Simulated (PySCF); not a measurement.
`BrC1=COC=CC1`. Method: PySCF 2.14.0, PBE0-D3(BJ)/def2-SVP geometry optimisation, gas phase.

```
atom  x, y, z in Å
Br1    2.4908    1.5789   -0.7374
C2     1.0432    0.4581   -0.2982
C3     1.2319   -0.8652   -0.2418
O4     0.2527   -1.7526    0.0646
C5    -0.9814   -1.2404    0.3200
C6    -1.2821    0.0593    0.2922
C7    -0.2716    1.1227   -0.0289
H8     2.1876   -1.3524   -0.4362
H9    -1.6978   -2.0298    0.5506
H10   -2.3101    0.3525    0.5151
H11   -0.5839    1.7240   -0.9039
H12   -0.1721    1.8467    0.8023
```

(1) Which two atoms are farthest apart?

(2) Work out the bond lengths C2=C3, C2–C7, C3–O4, C3–H8, C5=C6, C5–H9, C6–C7, C7–H12 in bohr.

(3) Where is the centre of mass (commonest isotopes), and what is the radius of gyration?

(4) What are the angles O4–C3–H8, C2–C3–O4, C3–O4–C5, O4–C5–C6, C2–C7–H12, C2–C7–C6, C6–C7–H12?

(5) What is the repulsion energy of the bare nuclei, Σ ZA·ZB/RAB?

(6) Write the matrix of distances between heavy atoms (Å, lower triangle).

Results:

(1) Br1···H9, 5.68 Å; the next longest distance is 5.11 Å.

(2) For C2=C3 the difference vector is (0.1887, -1.3233, 0.0564) Å, of length 1.3379 Å. 1 bohr = 0.529177 Å. C2=C3 2.528; C2–C7 2.830; C3–O4 2.563; C3–H8 2.060; C5=C6 2.522; C5–H9 2.061; C6–C7 2.838; C7–H12 2.092 bohr.

(3) Mass 159.952 u; centre at (1.218, 0.572, -0.351) Å; Rg = √(Σ m r²/M) = 1.954 Å. As Ia + Ib + Ic = 2 Σ m r², the three principal moments sum to 1221.7 u·Å².

(4) From the scalar product of the two bond vectors; for O4–C3–H8 it is -0.5630 Å² over 1.3565 × 1.0902 Å², cos θ = -0.3807. O4–C3–H8 112.4°; C2–C3–O4 123.7°; C3–O4–C5 116.8°; O4–C5–C6 124.6°; C2–C7–H12 110.3°; C2–C7–C6 108.4°; C6–C7–H12 111.3°.

(5) 462.71 Eh over 66 pairs, with full nuclear charges and distances in bohr; the largest single term is 59.02 Eh (Br1 with C2).

(6) 
```
Br1   0.000
C2    1.883  0.000
C3    2.794  1.338  0.000
O4    4.093  2.376  1.357  0.000
C5    4.596  2.714  2.314  1.360  0.000
C6    4.196  2.432  2.731  2.385  1.334  0.000
C7    2.888  1.498  2.502  2.924  2.492  1.502  0.000
```

The point group is Cs within 0.08 Å; differences among equivalent distances and angles are scatter left by the optimiser. PBE0-D3(BJ)/def2-SVP frequencies: not computed here.

Timing: the PBE0-D3(BJ)/def2-SVP geometry optimisation behind this (12 atoms in its input) took 59 s on one thread of Arm Neoverse V1, with a peak memory of 0.62 GiB. The host was shared with other jobs.
